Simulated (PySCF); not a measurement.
Ranking problems on computed properties.

Species are written as SMILES; each is one conformer at its optimised geometry, gas phase, non-relativistic unless stated. Electronic properties by PySCF.

The conformers computed, where there is a choice (atom-mapped SMILES and torsion angles):
- `[CH:1]#[C:2][Si@:3]1([CH3:4])[CH2:5][C@H:6]([CH2:7][OH:8])[CH2:9]1`: C5–C6–C7–O8 -47°, H–O8–C7–C6 -52°
- `[CH3:1][CH2:2][P@H:3](=[O:4])[c:5]1[cH:6][cH:7][cH:8][cH:9][cH:10]1`: C1–C2–P3–O4 58°, C2–P3–C5–C6 -63°
- `[CH3:1][O:2][C:3]([CH3:4])([CH3:5])[C:6]([F:7])([F:8])[Cl:9]`: C1–O2–C3–C4 55°, O2–C3–C6–F7 -166°
- `[CH3:1][O:2][SiH2:3][O:4][CH:5]=[O:6]`: C1–O2–Si3–O4 180°, O2–Si3–O4–C5 180°, Si3–O4–C5–O6 0°
- `[CH:1]#[C:2]/[C:3](=[CH:4]/[O:5][SiH3:6])[CH2:7][CH2:8][CH3:9]`: C3–C4–O5–Si6 -179°, C2–C3–C7–C8 74°, C3–C7–C8–C9 -177°
- `[CH3:1][S:2][CH2:3][Si@@:4]1([NH2:5])[CH2:6][CH2:7][N:8]1[CH3:9]`: C1–S2–C3–Si4 177°, S2–C3–Si4–N5 60°, H–N5–Si4–C3 180°, H–N5–Si4–C3 -33°
- `[CH:1]#[C:2][C@:3]([CH3:4])([SiH2:5][CH3:6])[C:7]([CH3:8])=[O:9]`: C2–C3–Si5–C6 179°, C2–C3–C7–C8 24°
- `[CH:1]#[C:2][CH2:3][P@@:4](=[O:5])([C:6]#[C:7][CH3:8])[CH2:9][CH3:10]`: C2–C3–P4–O5 176°, C3–P4–C9–C10 71°

The conformers of `OCC1=C[SiH2][C@H]2C[C@@H]1C2` aren't listed.

Problem. Rank by dipole moment, lowest first (PBE0/pcSseg-1 at GFN2-xTB geometries).
A. `COC(C)(C)C(F)(F)Cl`
B. `CO[SiH2]OC=O`
C. `C#C/C(=C/O[SiH3])CCC`
D. `CSC[Si@@]1(N)CCN1C`
E. `CC[P@H](=O)C1=CC=CC=C1`
F. `C#C[Si@]1(C)C[C@H](CO)C1`

Solution. D (0.68 D), C (1.42 D), F (1.96 D), A (2.11 D), B (2.72 D), E (4.10 D).

Problem. By how much do the two ends of that ranking differ?

Solution. By 3.42 D, between `CC[P@H](=O)c1ccccc1` and `CSC[Si@@]1(N)CCN1C`.

Problem. Rank by HOMO–LUMO gap, highest first (PBE0/pcSseg-1 at GFN2-xTB geometries).
A. `CO[SiH2]OC=O`
B. `OCC1=C[SiH2][C@H]2C[C@@H]1C2`
C. `C#C[Si@]1(C)C[C@H](CO)C1`
D. `CC[P@H](=O)C1=CC=CC=C1`
E. `C(/C#C)(CCC)=C\O[SiH3]`

Solution. A (8.40 eV), C (7.41 eV), B (6.87 eV), D (6.63 eV), E (5.96 eV).

Problem. Give the two extremes of that set in kcal/mol.

Solution. `C#C/C(=C/O[SiH3])CCC`: 137 kcal/mol; `CO[SiH2]OC=O`: 194 kcal/mol.

Problem. Rank by HOMO energy, lowest first (PBE0/pcSseg-1 at GFN2-xTB geometries).
A. `[Si@@]1(CSC)(CCN1C)N`
B. `C#C[C@](C)([SiH2]C)C(C)=O`
C. `COC(C)(C)C(F)(F)Cl`
D. `OCC1=C[SiH2][C@H]2C[C@@H]1C2`
E. `[P@@H](=O)(c1ccccc1)CC`
F. `C#C/C(=C/O[SiH3])CCC`
G. `C#CC[P@@](=O)(C#CC)CC`
H. `CO[SiH2]OC=O`

Solution. H (-8.34 eV), C (-7.93 eV), E (-7.60 eV), G (-7.38 eV), D (-7.25 eV), B (-7.06 eV), F (-6.30 eV), A (-5.92 eV).

Problem. By how much do the two ends of that ranking differ?

Solution. By 2.42 eV, between `CSC[Si@@]1(N)CCN1C` and `CO[SiH2]OC=O`.

Problem. Rank by smallest rotational constant, highest first (GFN2-xTB).
A. `CSC[Si@@]1(N)CCN1C`
B. `COC(C)(C)C(F)(F)Cl`
C. `CC[P@H](=O)c1ccccc1`
D. `C#C[Si@]1(C)C[C@H](CO)C1`
E. `C[C@@]([SiH2]C)(C(C)=O)C#C`
F. `C#C/C(=C/O[SiH3])CCC`

Solution. B (1.135 GHz), E (0.975 GHz), D (0.829 GHz), C (0.699 GHz), A (0.613 GHz), F (0.530 GHz).

Problem. By how much do the two ends of that ranking differ?

Solution. By 0.605 GHz, between `COC(C)(C)C(F)(F)Cl` and `C#C/C(=C/O[SiH3])CCC`.

Cost: 9 timed runs behind this (PBE0/pcSseg-1 NMR shielding; inputs of 12 to 23 atoms) took 13 s to 2.3 min of wall time each (median 92 s), on one thread of various Arm Neoverse and Intel Xeon processors (where recorded). Some hosts were shared with other jobs, which can slow a run.
